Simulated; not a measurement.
Correlation energies from several functionals, in hartree. Species: Tl+ [Hg]; Pm38+ [Ar] 3d5; Cl10+ [He] 2s2 2p3; Rf4+ [Rn] 5f14; Lu3+ [Xe] 4f14. Calculated with a radial shooting solver on a logarithmic mesh with Libxc functionals: non-relativistic Kohn-Sham, LDA (Slater exchange, Perdew-Wang correlation), spin-polarised, spherical densities, point nucleus. Every spin shell is full or empty, so the densities are truly spherical. Functionals are evaluated on that one density, not self-consistently.

functional      Tl+    Pm38+     Cl10+     Rf4+     Lu3+
PW92        -8.3941  -2.7689  -0.62268  -11.043  -7.1115
PZ          -8.4013  -2.7605  -0.61126  -11.058  -7.1153
Chachiyo    -8.3028  -2.7327  -0.60344  -10.936  -7.0318
PBEsol      -5.5318  -1.4039  -0.26334  -7.3979  -4.6312
LYP         -4.3729  -1.2108  -0.25799  -5.6493  -3.7133
P86         -5.5529  -1.6043  -0.27581  -7.4374  -4.6437
PW91        -5.3020  -1.3895  -0.25458  -7.1169  -4.4384
TPSS        -4.9411  -1.2115  -0.22054  -6.6487  -4.1274
SCAN        -4.9808  -1.2048  -0.22040  -6.7100  -4.1797
r2SCAN      -4.9966  -1.2167  -0.22239  -6.7091  -4.1960
B95         -6.1368  -1.7457  -0.29039  -8.3557  -5.1370
Tao-Mo      -4.8338  -1.1537  -0.18844  -6.5366  -4.0316

Timing: 5 timed runs behind this took 0.07 to 0.31 s of wall time each (median 0.25 s), on one thread (processor not recorded).
